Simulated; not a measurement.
Task: Isoelectronic series with 56 electrons, all held in the configuration [Xe] 6s2, which need not be the ground one along the series. Method: Dirac Kohn-Sham, PBE, spin-unpolarised, spherical densities, point nucleus; computed with a radial shooting solver on a logarithmic mesh with Libxc functionals. Total energies (hartree) and mean radii <r> (bohr):

| ion | E (hartree) | 6s1/2 | 5p3/2 | 5p1/2 | 5s1/2 |
|---|---|---|---|---|---|
| Ba | -8139.3267 | 4.792 | 1.948 | 1.863 | 1.639 |
| Pr3+ | -9240.0131 | 3.067 | 1.588 | 1.525 | 1.398 |
| Tb9+ | -11686.7234 | 2.033 | 1.196 | 1.148 | 1.091 |
| Er12+ | -13036.2421 | 1.769 | 1.072 | 1.027 | 0.9856 |
| Lu15+ | -14472.7196 | 1.571 | 0.9735 | 0.9305 | 0.8993 |
| W18+ | -15998.6720 | 1.416 | 0.8927 | 0.8508 | 0.8270 |
| Ir21+ | -17616.9513 | 1.290 | 0.8250 | 0.7837 | 0.7652 |
| Hg24+ | -19330.7894 | 1.186 | 0.7673 | 0.7262 | 0.7118 |
| Bi27+ | -21143.8583 | 1.097 | 0.7174 | 0.6763 | 0.6649 |
| Rn30+ | -23060.3466 | 1.020 | 0.6736 | 0.6323 | 0.6234 |
| Ac33+ | -25085.0583 | 0.9529 | 0.6350 | 0.5932 | 0.5863 |
| U36+ | -27223.5397 | 0.8935 | 0.6006 | 0.5581 | 0.5528 |
| Am39+ | -29482.2465 | 0.8405 | 0.5697 | 0.5264 | 0.5224 |

Estimate the row of Sm6+.

Result: E (hartree) -10421.9523; 6s1/2 2.417; 5p3/2 1.359; 5p1/2 1.306; 5s1/2 1.224.

Time and hardware: 14 timed runs behind this took 0.14 to 0.15 s of wall time each (median 0.15 s), on one thread (processor not recorded).
